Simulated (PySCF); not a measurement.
Se(Cl)(NMe2) (C2H6ClNSe), SMILES CN(C)[Se]Cl. Heavy atoms are numbered as in [Se:1]([Cl:2])[N:3]([CH3:4])[CH3:5]. Hydrogens are named by the atom that carries them.

Geometry: B3LYP-D3(BJ)/def2-SVP. One conformer was computed; it need not be the lowest.

Computed with PBE/def2-TZVP run with PySCF.

ESP charges are fitted to the potential on shells at 1.4 to 2.0 van der Waals radii. Atomic charges (e), one atom of each kind:

| atom | meta-Löwdin | IAO | ESP fit | Mulliken | Löwdin |
|---|---|---|---|---|---|
| Se1 | (withheld) | 0.35 | 0.05 | 0.17 | 0.20 |
| Cl2 | -0.31 | -0.32 | -0.19 | -0.28 | -0.10 |
| N3 | -0.24 | -0.29 | 0.10 | -0.15 | -0.12 |
| C4 (CH3) | (withheld) | -0.33 | -0.48 | -0.27 | -0.35 |
| H on C4 | (withheld) | 0.14 | 0.17 | 0.13 | 0.12 |

### Question
Complete the blanks. (An estimate is asked for; the answer gives what the named calculation found.)

### Answer

- Se1, meta-Löwdin: 0.31
- C4 (CH3), meta-Löwdin: -0.25
- H on C4, meta-Löwdin: 0.12

### Question
Give the Mayer and Wiberg (Löwdin basis) orders of the bonds. (The exact figures need the calculation; the answer reports its results.)

### Answer

```csv
bond,Mayer,Wiberg
Se1–Cl2,0.90,1.41
Se1–N3,1.25,1.63
N3–C4,0.96,1.34
N3–C5,0.96,1.34
```
